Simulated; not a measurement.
Species: Bh2+. Configuration: [Rn] 5f14 6d4 7s1 (the NIST ground configuration). Method: Dirac Kohn-Sham, PBE, spin-unpolarised, spherical densities, point nucleus; open shells are shared between the two j in proportion to 2j + 1; computed with a radial shooting solver on a logarithmic mesh with Libxc functionals. Some entries of the table are withheld. Estimate them.

orbital,occ.,eigenvalue (eV),<r^2> (bohr^2)
1s1/2,2,-170185.2,0.0001634
2s1/2,2,-33837.35,0.002345
2p1/2,2,-32736.06,0.001551
2p3/2,4,-24315.52,0.002705
3s1/2,2,-8950.541,0.01541
3p1/2,2,(1),0.01362
3p3/2,4,(2),0.01962
3d3/2,4,-5735.415,0.01444
3d5/2,6,-5373.275,0.01597
4s1/2,2,-2496.322,0.06965
4p1/2,2,-2267.964,0.06829
4p3/2,4,-1704.473,0.09296
4d3/2,4,-1364.656,0.08907
4d5/2,6,-1269.833,0.09626
4f5/2,6,(3),0.08409
4f7/2,8,(4),0.08730
5s1/2,2,-625.9852,0.2754
5p1/2,2,-528.5489,0.2899
5p3/2,4,-373.7255,0.3936
5d3/2,4,-236.2856,0.4570
5d5/2,6,-213.9693,0.4962
6s1/2,2,-116.1936,1.233
6p1/2,2,-84.3205,1.468
5f5/2,6,-56.5733,0.7947
6p3/2,4,-56.3478,2.178
5f7/2,8,-52.4880,0.8391
7s1/2,1,-22.8819,7.388
6d3/2,1.6,-22.7742,4.174
6d5/2,2.4,-20.7814,4.719

Answer. 
(1) 3p1/2 eigenvalue (eV): -8459.924
(2) 3p3/2 eigenvalue (eV): -6444.307
(3) 4f5/2 eigenvalue (eV): -822.6422
(4) 4f7/2 eigenvalue (eV): -795.3112

Timing: the run behind this took 0.25 s of wall time on one thread (processor not recorded).
